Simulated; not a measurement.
Results of a calculation; reference values are marked as such.
Mc I, configuration [Rn] 5f14 6d10 7s1.5 7p3 7d0.5 (fractional occupations, a model configuration).

Code: a radial shooting solver on a logarithmic mesh with Libxc functionals. Model: Dirac Kohn-Sham, PBE, spin-unpolarised, spherical densities, point nucleus; open shells fill j = l - 1/2 first.

Energy parts (eV):
part                       energy
total                 -1393847.26
kinetic                2131645.04
electron-nucleus      -3994643.13
Hartree                 489506.90
exchange-correlation    -20356.07

Orbitals (lengths in bohr, moments of r in powers of bohr; <r^-3> diverges for s and p1/2; r(90%) holds 90 % of the orbital's charge):
[
 {"orbital": "1s1/2", "occ.": "2", "eigenvalue (eV)": "-208203.2", "<1/r>": "209.4", "<r^-3>": "-", "r(90%)": "0.0177", "small-component weight": "2.25e-01"},
 {"orbital": "2s1/2", "occ.": "2", "eigenvalue (eV)": "-42919.12", "<1/r>": "56.59", "<r^-3>": "-", "r(90%)": "0.0615", "small-component weight": "5.60e-02"},
 {"orbital": "2p1/2", "occ.": "2", "eigenvalue (eV)": "-41555.32", "<1/r>": "56.01", "<r^-3>": "-", "r(90%)": "0.0517", "small-component weight": "5.61e-02"},
 {"orbital": "2p3/2", "occ.": "4", "eigenvalue (eV)": "-28795.60", "<1/r>": "29.68", "<r^-3>": "82180", "r(90%)": "0.0706", "small-component weight": "4.11e-02"},
 {"orbital": "3s1/2", "occ.": "2", "eigenvalue (eV)": "-11564.73", "<1/r>": "19.40", "<r^-3>": "-", "r(90%)": "0.151", "small-component weight": "1.96e-02"},
 {"orbital": "3p1/2", "occ.": "2", "eigenvalue (eV)": "-10972.83", "<1/r>": "19.15", "<r^-3>": "-", "r(90%)": "0.144", "small-component weight": "1.96e-02"},
 {"orbital": "3p3/2", "occ.": "4", "eigenvalue (eV)": "-7868.778", "<1/r>": "12.14", "<r^-3>": "22640", "r(90%)": "0.178", "small-component weight": "1.51e-02"},
 {"orbital": "3d3/2", "occ.": "4", "eigenvalue (eV)": "-7071.124", "<1/r>": "12.04", "<r^-3>": "4110", "r(90%)": "0.157", "small-component weight": "1.50e-02"},
 {"orbital": "3d5/2", "occ.": "6", "eigenvalue (eV)": "-6565.789", "<1/r>": "11.09", "<r^-3>": "2665", "r(90%)": "0.166", "small-component weight": "1.41e-02"},
 {"orbital": "4s1/2", "occ.": "2", "eigenvalue (eV)": "-3352.665", "<1/r>": "8.134", "<r^-3>": "-", "r(90%)": "0.312", "small-component weight": "7.69e-03"},
 {"orbital": "4p1/2", "occ.": "2", "eigenvalue (eV)": "-3075.607", "<1/r>": "7.963", "<r^-3>": "-", "r(90%)": "0.310", "small-component weight": "7.56e-03"},
 {"orbital": "4p3/2", "occ.": "4", "eigenvalue (eV)": "-2183.119", "<1/r>": "5.595", "<r^-3>": "6726", "r(90%)": "0.373", "small-component weight": "5.85e-03"},
 {"orbital": "4d3/2", "occ.": "4", "eigenvalue (eV)": "-1792.729", "<1/r>": "5.427", "<r^-3>": "1201", "r(90%)": "0.368", "small-component weight": "5.61e-03"},
 {"orbital": "4d5/2", "occ.": "6", "eigenvalue (eV)": "-1654.722", "<1/r>": "5.089", "<r^-3>": "748.8", "r(90%)": "0.384", "small-component weight": "5.28e-03"},
 {"orbital": "4f5/2", "occ.": "6", "eigenvalue (eV)": "-1143.506", "<1/r>": "4.879", "<r^-3>": "205.5", "r(90%)": "0.365", "small-component weight": "4.92e-03"},
 {"orbital": "4f7/2", "occ.": "8", "eigenvalue (eV)": "-1102.548", "<1/r>": "4.754", "<r^-3>": "185.0", "r(90%)": "0.372", "small-component weight": "4.78e-03"},
 {"orbital": "5s1/2", "occ.": "2", "eigenvalue (eV)": "-898.5457", "<1/r>": "3.734", "<r^-3>": "-", "r(90%)": "0.602", "small-component weight": "2.96e-03"},
 {"orbital": "5p1/2", "occ.": "2", "eigenvalue (eV)": "-776.2004", "<1/r>": "3.597", "<r^-3>": "-", "r(90%)": "0.616", "small-component weight": "2.83e-03"},
 {"orbital": "5p3/2", "occ.": "4", "eigenvalue (eV)": "-515.7941", "<1/r>": "2.685", "<r^-3>": "1957", "r(90%)": "0.739", "small-component weight": "2.13e-03"},
 {"orbital": "5d3/2", "occ.": "4", "eigenvalue (eV)": "-349.4595", "<1/r>": "2.486", "<r^-3>": "318.6", "r(90%)": "0.790", "small-component weight": "1.88e-03"},
 {"orbital": "5d5/2", "occ.": "6", "eigenvalue (eV)": "-313.7577", "<1/r>": "2.346", "<r^-3>": "194.4", "r(90%)": "0.826", "small-component weight": "1.75e-03"},
 {"orbital": "6s1/2", "occ.": "2", "eigenvalue (eV)": "-178.7656", "<1/r>": "1.677", "<r^-3>": "-", "r(90%)": "1.21", "small-component weight": "9.24e-04"},
 {"orbital": "6p1/2", "occ.": "2", "eigenvalue (eV)": "-133.7411", "<1/r>": "1.553", "<r^-3>": "-", "r(90%)": "1.29", "small-component weight": "8.18e-04"},
 {"orbital": "5f5/2", "occ.": "6", "eigenvalue (eV)": "-115.8316", "<1/r>": "1.996", "<r^-3>": "41.06", "r(90%)": "0.973", "small-component weight": "1.32e-03"},
 {"orbital": "5f7/2", "occ.": "8", "eigenvalue (eV)": "-107.9104", "<1/r>": "1.944", "<r^-3>": "36.34", "r(90%)": "0.996", "small-component weight": "1.27e-03"},
 {"orbital": "6p3/2", "occ.": "4", "eigenvalue (eV)": "-75.6972", "<1/r>": "1.164", "<r^-3>": "408.0", "r(90%)": "1.62", "small-component weight": "5.40e-04"},
 {"orbital": "6d3/2", "occ.": "4", "eigenvalue (eV)": "-25.8839", "<1/r>": "0.9179", "<r^-3>": "45.67", "r(90%)": "2.09", "small-component weight": "3.43e-04"},
 {"orbital": "6d5/2", "occ.": "6", "eigenvalue (eV)": "-20.9677", "<1/r>": "0.8511", "<r^-3>": "26.04", "r(90%)": "2.26", "small-component weight": "2.99e-04"},
 {"orbital": "7s1/2", "occ.": "1.5", "eigenvalue (eV)": "-20.2204", "<1/r>": "0.6403", "<r^-3>": "-", "r(90%)": "2.94", "small-component weight": "1.68e-04"},
 {"orbital": "7p1/2", "occ.": "2", "eigenvalue (eV)": "-10.2005", "<1/r>": "0.5230", "<r^-3>": "-", "r(90%)": "3.65", "small-component weight": "1.11e-04"},
 {"orbital": "7p3/2", "occ.": "1", "eigenvalue (eV)": "-4.6633", "<1/r>": "0.3600", "<r^-3>": "31.83", "r(90%)": "5.25", "small-component weight": "5.13e-05"},
 {"orbital": "7d3/2", "occ.": "0.5", "eigenvalue (eV)": "-0.4366", "<1/r>": "0.09363", "<r^-3>": "0.1175", "r(90%)": "19.8", "small-component weight": "1.93e-06"},
 {"orbital": "7d5/2", "occ.": "0", "eigenvalue (eV)": "-0.4243", "<1/r>": "0.08954", "<r^-3>": "0.06638", "r(90%)": "20.2", "small-component weight": "1.71e-06"}
]

The highest occupied level is 7d3/2 at -0.437 eV. Summed over all electrons, <r^2> = 183.3 bohr^2, which gives a Langevin (diamagnetic) susceptibility term of -145 x 10^-6 cm^3/mol.

The calculation behind this took 0.33 s (wall time) on one thread (processor not recorded).
